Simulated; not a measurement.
Predict a relaxed structure of Cu(PH3)(NCS) (CH₃CuNPS), charge 0, singlet, at PBE-D4/def2-SVP.


```xyz
8

Cu   -0.0866   -0.0292    0.1324
P     1.0547    0.3867   -1.6396
H     0.6016    1.3944   -2.5497
H     1.2757   -0.6554   -2.5958
H     2.4103    0.8297   -1.5163
N    -1.0431   -0.3787    1.6195
C    -1.6811   -0.6159    2.6130
S    -2.5313   -0.9315    3.9365
```
Point group C3v (tolerance 0.1 Å). The metal has 2 neighbours: P 2.15 Å, N 1.80 Å. This is one stationary point.

The relaxation made no stability test and no search for a lower SCF solution.

Cost: the PBE-D4/def2-SVP relaxation behind this (8 atoms in its input) needed 4.9 s of wall time on 4 threads of Arm Neoverse V2. The host was shared with other jobs. The program was a development build.
